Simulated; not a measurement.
# Energy profile

The step: CH₇NOSi ([CH3][O][SiH2][NH2]) + H₂ → CH₆OSi ([CH3][O][SiH3]) + NH₃; bonds formed: Si1–H8, N2–H7; bonds broken: Si1–N2, H7–H8 (atoms numbered as in the saddle structure below).

Si1  (-0.351, -0.661, 0.572)
N2  (1.457, -1.170, 0.566)
O3  (-1.017, 0.018, -0.766)
C4  (-1.034, 1.363, -1.176)
H5  (-0.718, -0.329, 1.972)
H6  (-0.942, -2.024, 0.371)
H7  (1.457, 0.027, 0.749)
H8  (0.710, 0.883, 0.716)
H9  (1.762, -1.875, 1.231)
H10  (1.817, -1.389, -0.356)
H11  (-0.147, 1.902, -0.829)
H12  (-1.072, 1.388, -2.267)
H13  (-1.922, 1.868, -0.785)
(Å)

Electronic energies by CCSD(T) at an estimated basis limit (MP2 extrapolated from triple and quadruple zeta, plus CCSD(T) − MP2 in triple zeta), on PBE0-D4/def2-TZVP structures; CH$_{9}$NOSi, closed shell; no counterpoise correction. Computed with an electronic-structure code (basis: def2-TZVPP and def2-QZVPP); correlated methods freeze the cores. Extrapolation: Hartree–Fock as exp(−7.88 √X), correlation as X^−2.97.

(1) Give the profile in kcal/mol, counted from the separated reactants. (An estimate is asked for; the value comes from the calculation.)

The T1 diagnostic stays at or below 0.012.

Results:

(1) The calculation gives:
| point | kcal/mol |
| --- | --- |
| separated: CH$_{7}$NOSi (linked as [CH3][O][SiH2][NH2]; Si1, N2, O3, C4, H5, H6, H9, H10, H11, H12, H13; singlet) + H$_{2}$ (H7, H8; singlet) | 0.00 |
| start structure | -0.55 |
| saddle | 51.27 |
| end structure | 7.62 |
| separated: CH$_{6}$OSi (linked as [CH3][O][SiH3]; Si1, O3, C4, H5, H6, H8, H11, H12, H13; singlet) + NH$_{3}$ (N2, H7, H9, H10; singlet) | 11.49 |

For scale, one of the runs: CCSD(T)/def2-TZVPP, 261 basis functions, launched by `dft run in.yaml --threads 4 --pin off --events-out ev --progress --plain --max-ram 9574MiB`. Time: 2.2 min of wall clock on 4 CPU threads of an Arm Neoverse V1; the host was shared. Peak host memory: 6.2 GiB.
